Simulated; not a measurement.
Reactions of `C#CCS`.

Computed with an electronic-structure code on PBE0-D4/def2-TZVP structures; ΔE is electronic, products minus reactants. CBS: MP2 limit from def2 TZ/QZ plus the TZ coupled-cluster correction, frozen cores. This one scheme is used for every species. Functionals use def2-TZVPP. def2 core potentials past Kr. For Ga, Te outer-core shells are correlated without core-valence functions, which leaves a few kJ/mol of doubt a bond. Scalar relativity is left out up to krypton. Each species was taken in one conformer, which may not be the lowest.

```json
{"reaction": "`C#CCS` + `CC(F)Cl` → `C#CC(C)(F)Cl` + CH₃SH", "PBE-D4 (eV)": "0.07", "ωB97M-V (eV)": "0.07", "MP2/CBS(def2) (eV)": "0.06", "HF/CBS(def2) (eV)": "0.18"}
{"reaction": "`C#CCS` + H₂Te → `C#CC[TeH]` + H₂S", "PBE-D4 (eV)": "-0.25", "ωB97M-V (eV)": "-0.21", "MP2/CBS(def2) (eV)": "-0.34", "HF/CBS(def2) (eV)": "-0.17"}
{"reaction": "`C#CCS` + `[SiH3][GaH2]` → `C#C[SiH2][GaH2]` + CH₃SH", "PBE-D4 (eV)": "-0.60", "ωB97M-V (eV)": "-0.64", "MP2/CBS(def2) (eV)": "-0.69", "HF/CBS(def2) (eV)": "-0.67"}
{"reaction": "`C#CCS` + `BS` → `BSCS` + `C#C`", "PBE-D4 (eV)": "0.19", "ωB97M-V (eV)": "0.20", "MP2/CBS(def2) (eV)": "0.16", "HF/CBS(def2) (eV)": "0.33"}
{"reaction": "`C#CCS` + H₂ → `C#CC` + H₂S", "PBE-D4 (eV)": "-0.83", "ωB97M-V (eV)": "-0.90", "MP2/CBS(def2) (eV)": "-0.81", "HF/CBS(def2) (eV)": "-1.11"}
```

Problem. Give the CCSD(T)/CBS values in the same order. (Estimate.)

Solution. The calculation gave: 0.08, -0.29, -0.68, 0.16, -0.88 eV.

Largest T1 diagnostic: 0.015, for `BS`.

Wall times of runs on species here (2 to 10 atoms): PBE-D4/def2-TZVPP single point (14 runs), 0.1 to 4 s each; B97M-V/def2-TZVPP single point (13 runs), 0.15 to 15 s each; PBE0-D4/def2-TZVP relaxation (14 runs), 0.15 to 76 s each; PBE0-D4/def2-TZVP vibrational analysis (13 runs), 0.15 s to 3.6 min each. They ran on 2 to 4 threads of various AMD EPYC, Arm Neoverse and Intel Xeon processors (where recorded). Some hosts were shared, and the program was a development build.
